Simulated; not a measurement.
All-electron atom: Pu8+ in [Hg] 5f3 6p3 (the NIST ground configuration). All-electron calculation, scalar-relativistic Kohn-Sham, exchange-only LDA, spin-polarised, spherical densities, point nucleus; open shells are filled with parallel spins first (spin-orbit coupling, left out, can overturn this in heavy ions). Program: a radial shooting solver on a logarithmic mesh with Libxc functionals.

Radial electron density D(r) = 4 pi r^2 rho(r):

```
   r/bohr * D(r) (the largest magnitude, 182, reaches the edge; | marks zero)
 0.001952 |                *
 0.002624 |                     *
   0.0035 |                            *
 0.004668 |                                  *
 0.006225 |                                       *
 0.008303 |                                        *
  0.01107 |                                       *
  0.01477 |                                    *
   0.0197 |                                    *
  0.02628 |                                            *
  0.03505 |                                                     *
  0.04674 |                                                      *
  0.06284 |                                             *
  0.08382 |                                              *
   0.1118 |                                                     *
   0.1491 |                                            *
   0.1989 |                                 *
   0.2652 |                                      *
   0.3538 |                               *
   0.4718 |                *
   0.6293 |            *
   0.8394 |        *
    1.128 |    *
    1.505 | *
    2.007 |*
    2.677 *
    3.571 *
```

D(r) has 4 maxima, at r = 0.00817, 0.0411, 0.115, 0.283 bohr, and minima at 0.0167, 0.0726, 0.202 bohr, inside which lie 1.83, 10.83, 30.13 electrons.

Timing: the run behind this took 0.39 s on one thread (processor not recorded).
